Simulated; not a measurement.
Task: Species: Pa38+. Configuration: [Kr] 4d10 4f7 (the NIST ground configuration). All-electron calculation, Dirac Kohn-Sham, exchange-only PBE, spin-unpolarised, spherical densities, finite nucleus; open shells fill j = l - 1/2 first; Fermi nuclear charge, rms radius 5.6995 fm. Program: a radial shooting solver on a logarithmic mesh with Libxc functionals. Some entries of the table are withheld. Estimate them.

| orbital | occ. | eigenvalue (eV) | r(max) (bohr) |
|---|---|---|---|
| 1s1/2 | 2 | -114076.0 | (1) |
| 2s1/2 | 2 | -22384.62 | 0.04938 |
| 2p1/2 | 2 | -21650.40 | (2) |
| 2p3/2 | 4 | -18023.36 | (3) |
| 3s1/2 | 2 | -6680.280 | 0.1391 |
| 3p1/2 | 2 | -6344.170 | 0.1288 |
| 3p3/2 | 4 | -5504.516 | 0.1461 |
| 3d3/2 | 4 | -4965.768 | 0.1125 |
| 3d5/2 | 6 | -4794.023 | 0.1171 |
| 4s1/2 | 2 | -2643.585 | 0.3047 |
| 4p1/2 | 2 | -2491.765 | 0.2999 |
| 4p3/2 | 4 | -2251.876 | 0.3310 |
| 4d3/2 | 4 | -2009.322 | 0.3164 |
| 4d5/2 | 6 | -1962.534 | 0.3250 |
| 4f5/2 | 6 | (4) | 0.2693 |
| 4f7/2 | 1 | (5) | 0.2728 |

Result: 
(1) 1s1/2 r(max) (bohr): 0.008290
(2) 2p1/2 r(max) (bohr): 0.03532
(3) 2p3/2 r(max) (bohr): 0.04412
(4) 4f5/2 eigenvalue (eV): -1654.997
(5) 4f7/2 eigenvalue (eV): -1641.634

The run behind this took 0.12 s (wall time) on one thread (processor not recorded).
